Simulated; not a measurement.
Bi V, 79 electrons, occupied as [Kr] 4d10 4f14 5s2 5p5.5 5d10 6s1 6p0.5 (fractional occupations, a model configuration).

Method: scalar-relativistic Kohn-Sham, SCAN, spin-polarised, spherical densities, finite nucleus; open shells are filled with parallel spins first (spin-orbit coupling, left out, can overturn this in heavy ions); meta-GGA in the generalised Kohn-Sham scheme; Fermi nuclear charge, rms radius 5.5211 fm; computed with a radial shooting solver on a logarithmic mesh with Libxc functionals.

Energy parts (eV):
| part | energy |
|---|---|
| total | -585652.16 |
| kinetic | 663833.55 |
| electron-nucleus | -1459924.98 |
| Hartree | 221176.11 |
| exchange-correlation | -10736.83 |

Orbitals (lengths in bohr, moments of r in powers of bohr):
| orbital | occ. | eigenvalue (eV) | <r^4> |
|---|---|---|---|
| 1s up | 1 | -90771.21 | 3.332e-07 |
| 1s down | 1 | -90771.05 | 3.332e-07 |
| 2s up | 1 | -16378.47 | 0.00004777 |
| 2s down | 1 | -16378.38 | 0.00004777 |
| 2p up | 3 | -14017.33 | 0.00004000 |
| 2p down | 3 | -14017.19 | 0.00004000 |
| 3s up | 1 | -4002.503 | 0.001706 |
| 3s down | 1 | -4002.411 | 0.001706 |
| 3p up | 3 | -3324.310 | 0.001919 |
| 3p down | 3 | -3324.197 | 0.001919 |
| 3d up | 5 | -2640.589 | 0.001479 |
| 3d down | 5 | -2640.454 | 0.001479 |
| 4s up | 1 | -961.2825 | 0.03688 |
| 4s down | 1 | -961.1346 | 0.03688 |
| 4p up | 3 | -738.0564 | 0.04962 |
| 4p down | 3 | -737.9278 | 0.04960 |
| 4d up | 5 | -481.6233 | 0.06639 |
| 4d down | 5 | -481.4479 | 0.06631 |
| 4f up | 7 | -200.3951 | 0.1036 |
| 4f down | 7 | -200.1381 | 0.1032 |
| 5s up | 1 | -206.1832 | 0.8488 |
| 5s down | 1 | -205.3779 | 0.8530 |
| 5p up | 3 | -143.2355 | 1.460 |
| 5p down | 2.5 | -142.4960 | 1.459 |
| 5d up | 5 | -71.5915 | 4.247 |
| 5d down | 5 | -70.6741 | 4.040 |
| 6s up | 1 | -53.5709 | 24.59 |
| 6p up | 0.5 | -39.5274 | 47.49 |

The highest occupied level is 6p up at -39.527 eV. Spin moment in Bohr magnetons: 2.

Empty levels of this run are not shown, since the potential may be unsettled where no density lies.

The calculation behind this needed 0.27 s of wall time on one thread (processor not recorded).
